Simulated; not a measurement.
The numbers below are computed, except where a source is named.
All-electron atom: Cl IV in [He] 2s2 2p5 3s2 3p2 4s1 (not the ground configuration). Level of theory: non-relativistic Kohn-Sham, PW91, spin-polarised, spherical densities, point nucleus; open shells are filled with parallel spins first (a radial shooting solver on a logarithmic mesh with Libxc functionals).

Local quantities along the radius. ELF = 1/(1 + alpha^2) is the electron localisation function; alpha = (tau - tau_W)/tau_unif compares the Pauli kinetic energy density with that of the uniform gas (summed over spins); r v_xc is r times the local exchange-correlation potential of spin up (hartree bohr).

r (bohr)    ELF     alpha    r v_xc
0.003821  1.000  0.009536  -0.09052
0.004936  1.000   0.01004   -0.1054
0.006377  1.000   0.01072   -0.1241
0.008237  1.000   0.01168   -0.1474
0.01064   1.000   0.01306   -0.1759
0.01374   1.000   0.01508   -0.2103
0.01775   1.000   0.01819   -0.2510
0.02312   0.999   0.02339   -0.2992
0.02986   0.999   0.03216   -0.3507
0.03858   0.998   0.04857   -0.4041
0.04983   0.993   0.08263   -0.4545
0.06437   0.974    0.1622   -0.4955
0.08315   0.880    0.3689   -0.5212
0.1074    0.552    0.9007   -0.5317
0.1387    0.246     1.749   -0.5358
0.1792    0.259     1.691   -0.5831
0.2315    0.554    0.8968   -0.7240
0.2991    0.801    0.4989   -0.8371
0.3863    0.855    0.4123   -0.8715
0.499     0.719    0.6246   -0.8117
0.6446    0.210     1.942   -0.6992
0.8327    0.140     2.481   -0.6551
1.076     0.672    0.6980   -0.8778
1.401     0.816    0.4749   -0.9014
1.809     0.373     1.296   -0.7702
2.337     0.132     2.560   -0.6449
3.019     0.629    0.7673   -0.7184
3.9       0.976    0.1585   -0.5307
5.037     0.998   0.04580   -0.4527
6.507     1.000   0.01802   -0.2732

On this mesh the ELF has minima near r = 0.16, 0.73, 2.3 bohr, which separate the shells, and maxima near 0.39 (0.85), 1.2 (0.82).

The run behind this took 0.11 s of wall time on one thread (processor not recorded).
